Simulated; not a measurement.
Reaction (formal exchange of groups at a C–F bond): `FC(F)[SiH2][SiH3]` + `[AlH3]` → `F[CH]([AlH2])[SiH2][SiH3]` + H–F

Isolated molecules relaxed with PBE0-D4/def2-TZVP; ΔE leaves out vibrations. CCSD(T)/CBS adds triple-zeta CCSD(T) − MP2 to the extrapolated MP2 energy (def2 sets, frozen cores). This one scheme is used for every species. DFT in def2-TZVPP. Each species was taken in one conformer, which may not be the lowest.

```csv
level,ΔE (eV)
PBE-D4,-0.53
ωB97X-V,-0.40
B2PLYP,-0.44
CCSD/CBS(def2),-0.57
```

What does CCSD(T)/CBS give? (An estimate is asked.)

Computed: -0.61 eV. The listed levels differ from it by 0.08, 0.21, 0.17, 0.04 eV.

Largest T1 diagnostic among the species: 0.013.

In def2-TZVPP, CCSD(T) changes the Hartree–Fock value by −0.34 eV (the triples alone add −0.04 eV) and MP2 changes it by −0.44 eV. The D4 term adds −0.10 eV with B3LYP and −0.06 eV with PBE0; it sums over pairs of atoms, weighted by their polarisabilities, and B3LYP, whose exchange is more repulsive, gets the larger term.

B3LYP here is the variant with VWN-RPA as its local correlation; programs differ in this.

CCSD(T)/CBS has its own doubt, a few kJ/mol and more with outer-core shells, so smaller differences from it don't rank the levels.

Wall times of runs on species here (2 to 13 atoms): PBE-D4/def2-TZVPP single point (4 runs), 0.2 to 3.1 s each; CCSD(T)/def2-TZVPP single point (4 runs), 0.25 s to 4.1 min each. They ran on 2 to 4 threads of Arm Neoverse V1 or Arm Neoverse V2 (where recorded). Some hosts were shared with other jobs. The program was a development build.
